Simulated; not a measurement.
Input (PBE0/def2-TZVPD):

Input:
```yaml
crystal:
  periodic: [false, false, false]
  atoms:
    - {symbol: La, position_ang: [-0.04099896, 0.07777298, 0.19243406]}
    - {symbol: F, position_ang: [-1.71585733, -1.26542807, -0.34519080]}
    - {symbol: F, position_ang: [0.10086369, 1.79595987, -1.19540200]}
    - {symbol: F, position_ang: [1.87465371, -1.02309400, 0.32184375]}
basis:
  gaussian:
    orbitals: def2-TZVPD
hamiltonian:
  xc: {name: PBE0}
total_charge: -1
magnetization: {spin_polarized: true, initial_magnetization: 1}
output: {forces: true}
```

Output:

```
WARN dft: RAYON_NUM_THREADS=1 ignored (pool sized by the plan → 1); use --threads N
Functional definition: PBE0
integrals: 0.07 GiB planned
979 factors; their error is unknown
mean field: 0.81 GiB planned
mean field evaluation 1: about -9013.0509 eV, gradient 9.2e0 eV
mean field evaluation 2: about -9012.4679 eV, gradient 2.0e1 eV
mean field evaluation 4: about -9013.6049 eV, gradient 2.8e-1 eV
mean field evaluation 8: about -9013.6441 eV, gradient 7.0e-2 eV
mean field evaluation 16: about -9013.6441 eV, gradient 2.7e-5 eV
mean field -9013.64408064 eV, -331.2453102961 hartree, gradient 2.7e-5 eV, S^2 0.750384; 0 other end points of the search recorded, 0 dependent functions left out
the calculation of the forces begins
reference -9013.64412666 eV, -331.2453119872 hartree; 20, 19 occupied and 143, 144 virtual orbitals, 979 factors
Total energy: -9013.64412666 eV, -331.2453119872 hartree
Atom 0 at    -0.040999     0.077773     0.192434 Å, force     0.029533    -0.055960    -0.138501 eV/Å
Atom 1 at    -1.715857    -1.265428    -0.345191 Å, force     0.167293     0.126878     0.040161 eV/Å
Atom 2 at     0.100864     1.795960    -1.195402 Å, force    -0.011282    -0.173935     0.123699 eV/Å
Atom 3 at     1.874654    -1.023094     0.321844 Å, force    -0.185544     0.103017    -0.025359 eV/Å
Dipole moment:     0.079522    -0.150861    -0.373269 e Å
```
